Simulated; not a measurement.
Coupled-cluster diagnostics for Ga(CNMe)H3 (C2H6GaN).

Geometry of the singlet (r2SCAN-D4/def2-SVP):

Cartesian coordinates in Å:
```
Ga 1.414 -1.254 -1.541
C 0.202 -0.172 -0.220
N -0.477 0.423 0.520
C -1.295 1.148 1.411
H -1.706 2.032 0.901
H -0.701 1.473 2.278
H -2.122 0.511 1.756
H 1.842 -2.430 -0.586
H 2.492 -0.154 -1.864
H 0.352 -1.577 -2.656
```

Correlated methods freeze 12 core orbitals; core or outer-core shells of Ga are correlated, in sets that lack core-valence functions.

**Question.** Estimate the CCSD(T) correlation energy, the shares of MP2 and (T), T1 and the reference's ⟨S²⟩ for: charge 0, singlet, own geometry in def2-TZVPP; and the rough time on 4 threads of Arm Neoverse V2 on a shared host.

**Answer.** 
```tsv
state	basis	correlation (eV)	MP2 share (%)	(T) share (%)	T1	⟨S²⟩ (pure)	wall time
charge 0, singlet, own geometry	def2-TZVPP	-22.476	92.5	4.2	0.014	0.00 (0.00)	4 min
```
Customary marks for T1 are 0.02 (closed shells), 0.045 (open shells) and about 0.05 (3d metals). T1 stays under 0.02 throughout.
